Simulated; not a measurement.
`CC[SiH](N)[SiH3]` + `[OH][Cd][Cl]` → `[SiH3][O][Cd][Cl]` + `CC[SiH2]N`  (cleavage of the Si–Si bond)

Calculated with an electronic-structure code (gas phase, PBE0-D4/def2-TZVP geometries, no zero-point term in ΔE). CCSD(T)/CBS is the MP2 limit (def2-TZVPP, def2-QZVPP) plus CCSD(T) − MP2 in def2-TZVPP, frozen cores. Functionals use def2-TZVPP. B3LYP here is the variant with VWN-RPA as its local correlation; programs differ in this. Elements past krypton have def2 core potentials. For Cd outer-core shells are correlated without core-valence functions, which leaves a few kJ/mol of doubt a bond. One conformer a species, not always the lowest.

CCSD(T)/CBS gives -1.12 eV.

Problem. Another level gave -1.09 eV. Which?
A. B3LYP-D4/def2-TZVPP
B. PBE-D4/def2-TZVPP
C. B3LYP/def2-TZVPP
D. CCSD/def2-TZVPP

Solution. A. B3LYP-D4 -1.09, CCSD/def2-TZVPP -1.21, B3LYP -1.15, PBE-D4 -0.81 eV.

Problem. What do rigid-rotor, harmonic-oscillator terms from PBE0-D4/def2-TZVP frequencies (298.15 K, 1 bar) make of the CCSD(T)/CBS value? (Best estimate.)

Solution. Computed: ΔZPE = -0.01 eV, ΔH = -1.15 eV, ΔS = 7 J/(mol·K), ΔG = -1.17 eV. Modes under 50 cm⁻¹ make the entropy rough.

Largest T1 diagnostic among the species: 0.015.

From BLYP to BHLYP (50 % exact exchange), in def2-TZVPP and without D4, ΔE moves by −0.24 eV. Leaving LDA and LC-ωPBE aside and taking each functional with its dispersion term where it has one, the values, not all of them listed here, spread over 0.45 eV, from BHLYP-D4 to revPBE-D4.

CCSD(T)/CBS has its own doubt, a few kJ/mol and more with outer-core shells, so smaller differences from it don't rank the levels.

Wall-clock times of runs on species here (4 to 16 atoms): revPBE-D4/def2-TZVPP single point (4 runs), 1.6 to 7.5 s each on 2 to 4 threads, plus one NVIDIA H100 GPU for one of the runs; PBE0-D4/def2-TZVP vibrational analysis (4 runs), 23 s to 2.2 min each on 2 to 4 threads, plus one NVIDIA H100 GPU for one of the runs. They ran on AMD EPYC 7R13 or Arm Neoverse V1 (where recorded). Some hosts and some GPUs were shared, and the program was a development build.
